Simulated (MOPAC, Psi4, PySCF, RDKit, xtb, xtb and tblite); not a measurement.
Two geometries of C8H12Ge, SMILES [GeH3][CH2]Cc1ccccc1, relaxed at GFN2-xTB with one dihedral held; other torsions can differ between them too.

Structure A

```
21

Ge    -2.4589     0.6623     0.7442
C     -1.8809     0.1850    -1.0827
C     -0.8370    -0.9329    -1.1467
C      0.4188    -0.5264    -0.4344
C      0.5779    -0.7953     0.9190
C      1.7106    -0.3764     1.5939
C      2.6991     0.3222     0.9221
C      2.5488     0.5975    -0.4263
C      1.4153     0.1765    -1.0986
H     -2.8835    -0.5461     1.5186
H     -1.4144     1.3709     1.5405
H     -3.6483     1.5705     0.6732
H     -1.4832     1.0798    -1.5663
H     -2.7636    -0.1171    -1.6520
H     -0.6152    -1.1606    -2.1932
H     -1.2473    -1.8335    -0.6822
H     -0.1881    -1.3525     1.4440
H      1.8228    -0.5963     2.6457
H      3.5840     0.6504     1.4472
H      3.3170     1.1426    -0.9558
H      1.3029     0.3933    -2.1521
```

Structure B

```
21

Ge    -2.7202     0.5640     0.6505
C     -1.9144     0.3379    -1.1487
C     -0.7975    -0.6991    -1.1840
C      0.4466    -0.3539    -0.4089
C      1.4962    -1.2700    -0.4105
C      2.6669    -1.0145     0.2761
C      2.8138     0.1698     0.9799
C      1.7813     1.0889     0.9857
C      0.6083     0.8297     0.2948
H     -2.0164    -0.2571     1.6811
H     -2.7006     1.9868     1.1172
H     -4.1566     0.1365     0.6611
H     -1.5460     1.2944    -1.5221
H     -2.6992     0.0170    -1.8368
H     -0.5069    -0.8761    -2.2262
H     -1.1833    -1.6500    -0.7998
H      1.3862    -2.1964    -0.9576
H      3.4677    -1.7397     0.2631
H      3.7276     0.3730     1.5184
H      1.8861     2.0170     1.5286
H     -0.1757     1.5748     0.3067
```

Question: Which is lower in energy at the level B3LYP-D3(BJ)/def2-SVP // GFN2-xTB run with Psi4, and by how much?

Answer: A is lower, by 8.00 kJ/mol (dihedral C2–C3–C4–C5: 90° in A, 180° in B).

E(B) − E(A) in kJ/mol at the other levels, on the same two geometries: GFN2-xTB (xtb and tblite) 9.66; B3LYP/def2-SVP // GFN2-xTB (Psi4) 6.57; PBE/def2-SVP // GFN2-xTB (Psi4) 6.01; PBE-D3(BJ)/def2-SVP // GFN2-xTB (Psi4) 6.91; UFF // GFN2-xTB (RDKit) 25.48; PM7, restricted, heats of formation // GFN2-xTB (MOPAC) 8.46; PM6, restricted, heats of formation // GFN2-xTB (MOPAC) 8.89; GFN1-xTB // GFN2-xTB (xtb) 11.09; restricted B3LYP/6-31G*, spherical d, density fitting // GFN2-xTB (PySCF) 7.58; restricted LDA (SVWN5)/6-31G*, spherical d, density fitting // GFN2-xTB (PySCF) 5.50; restricted Hartree-Fock/6-31G*, spherical d, density fitting // GFN2-xTB (PySCF) 9.35; restricted B3LYP/3-21G, density fitting // GFN2-xTB (PySCF) 10.82.
